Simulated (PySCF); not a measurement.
IRb, charge -1, doublet, at the geometry of the source list (a state made from the parent by changing its charge; the spin is typed, not shown lowest) (core potentials on I, Rb) (in this run its highest filled SCF level lies above zero, so its values depend strongly on the basis, on diffuse functions most of all); SCAN/def2-SV(P) (PySCF).

This input is right and runs as meant.

The PySCF input:
```python
from pyscf import gto, scf, dft

mol = gto.Mole()
mol.atom = '''
    Rb   -1.08960000   -0.77400000   -0.92830000
    I     1.08960000    0.77400000    0.92830000
'''
mol.basis = 'def2-sv(p)'
mol.ecp = {'I': 'def2-sv(p)', 'Rb': 'def2-sv(p)'}
mol.charge = -1
mol.spin = 1
mol.verbose = 3
mol.build()

mf = dft.UKS(mol)
mf.xc = 'scan'
mf.kernel()
mf.analyze()
```

It converges to -322.02137 Eh.

Edit:
```diff
 mf = dft.UKS(mol)
-mf.xc = 'scan'
+mf.xc_code = 'scan'
 mf.kernel()
```

Task: What does the program do after this edit?

Result: The functional was set on a name that is no attribute, so the default LDA ran. The run ends without an error, but with the wrong result: -321.39914 Eh against -322.02137 Eh for the correct input (390.5 kcal/mol). Signs: functional in use LDA,VWN in place of scan.

Edit:
```diff
-mf = dft.UKS(mol)
+mf = dft.RKS(mol)
 mf.xc = 'scan'
```

Task: Predict the outcome of the edited job.

Result: A restricted method was typed for an open shell. The run ends without an error and gives nearly the same energy, 24.3 µEh from the correct input's -322.02137 Eh.

Edit:
```diff
 mol.charge = -1
-mol.spin = 1
 mol.build()
```

Task: What does the program do after this edit?

Result: spin was left out for an open shell. The run stops with an error: `RuntimeError: Electron number 35 and spin 0 are not consistent`.

Edit:
```diff
 mol.atom = '''
-    Rb   -1.08960000   -0.77400000   -0.92830000
+Rbx   -1.08960000   -0.77400000   -0.92830000
```

Task: Predict the outcome of the edited job.

Result: The element symbol of atom 1 was typed as Rbx. The run stops with an error: `RuntimeError: Unsupported atom symbol RBX`.
